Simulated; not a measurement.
`S=[CH][SbH2]` + `C#CO` → `C#C[O][SbH2]` + `C=S`  (ligand exchange at the Sb–C bond)

Calculated with an electronic-structure code (gas phase, PBE0-D4/def2-TZVP geometries, no zero-point term in ΔE). CCSD(T)/CBS is the MP2 limit (def2-TZVPP, def2-QZVPP) plus CCSD(T) − MP2 in def2-TZVPP, frozen cores. This one scheme is used for every species. DFT in def2-TZVPP. B3LYP here is the variant with VWN-RPA as its local correlation; programs differ in this. HSE06 is defined as in plane-wave codes. def2 core potentials past Kr. For Sb outer-core shells are correlated without core-valence functions, which leaves a few kJ/mol of doubt a bond. One conformer a species, not always the lowest.

```
             level  ΔE (kJ/mol)  difference from CCSD(T)/CBS
       LDA (SPW92)        -20.9                         12.4
            PBE-D4        -29.3                          4.0
         revPBE-D4        -31.4                          1.9
           BLYP-D4        -41.3                         -8.0
         r2SCAN-D4        -33.5                         -0.2
            B97M-V        -45.1                        -11.8
           PBE0-D4        -28.4                          4.9
          B3LYP-D4        -39.8                         -6.5
        r2SCANh-D4        -32.5                          0.8
        r2SCAN0-D4        -31.3                          2.0
          HSE06-D4        -27.8                          5.5
          BHLYP-D4        -40.4                         -7.1
      CAM-B3LYP-D4        -42.4                         -9.1
           ωB97X-V        -39.8                         -6.5
           ωB97M-V        -36.8                         -3.5
          PBE-QIDH        -28.4                          4.9
               PBE        -29.8                          3.5
            revPBE        -31.2                          2.1
              BLYP        -42.5                         -9.2
            r2SCAN        -33.4                         -0.1
              PBE0        -28.9                          4.4
             B3LYP        -40.9                         -7.6
           r2SCANh        -32.5                          0.8
           r2SCAN0        -31.2                          2.1
             HSE06        -28.3                          5.0
             BHLYP        -42.5                         -9.2
         CAM-B3LYP        -42.9                         -9.6
RPA@PBE/def2-TZVPP        -38.7                         -5.4
       HF/def2-SVP        -39.2                         -5.9
      MP2/def2-SVP        -29.7                          3.6
     CCSD/def2-SVP        -33.0                          0.3
  CCSD(T)/def2-SVP        -32.0                          1.3
     HF/def2-TZVPP        -47.6                        -14.3
   CCSD/def2-TZVPP        -34.5                         -1.2
CCSD(T)/def2-TZVPP        -32.7                          0.6
     HF/def2-QZVPP        -50.1                        -16.8
    MP2/def2-QZVPP        -30.3                          3.0
      HF/CBS(def2)        -50.5                        -17.2
     MP2/CBS(def2)        -29.7                          3.6
    CCSD/CBS(def2)        -35.1                         -1.8
       CCSD(T)/CBS        -33.3                            0
```

(1) What do rigid-rotor, harmonic-oscillator terms from PBE0-D4/def2-TZVP frequencies (298.15 K, 1 bar) make of the CCSD(T)/CBS value? (Best estimate.)

Largest T1 diagnostic among the species: 0.017.

## Answers

(1) The calculation gave: ΔZPE = -0.9 kJ/mol, ΔH = -34.7 kJ/mol, ΔS = -9 J/(mol·K), ΔG = -32.1 kJ/mol.

In def2-TZVPP, CCSD(T) changes the Hartree–Fock value by +14.9 kJ/mol (the triples alone add +1.8 kJ/mol) and MP2 changes it by +18.5 kJ/mol. Leaving LDA and LC-ωPBE aside and taking each functional with its dispersion term where it has one, the values spread over 17.3 kJ/mol, from B97M-V to HSE06-D4. LDA lies +8.9 kJ/mol from PBE without D4.

CCSD(T)/CBS has its own doubt, a few kJ/mol and more with outer-core shells, so smaller differences from it don't rank the levels.

Wall-clock times of runs on species here (4 to 7 atoms): BLYP-D4/def2-TZVPP single point (4 runs), 0.4 to 1.6 s each on 2 to 4 threads; PBE0-D4/def2-TZVPP single point (4 runs), 0.45 to 2 s each on 2 to 4 threads; B3LYP-D4/def2-TZVPP single point (4 runs), 0.65 to 2.9 s each on 2 to 4 threads; r2SCAN-D4/def2-TZVPP single point (4 runs), 1 to 3.6 s each on 2 to 4 threads; MP2/def2-QZVPP single point (2 runs), 10 to 11 s each on 2 threads; PBE0-D4/def2-TZVP vibrational analysis (4 runs), 10 to 75 s each on 2 to 4 threads. They ran on various AMD EPYC and Arm Neoverse processors. The hosts were shared with other jobs. The program was a development build.
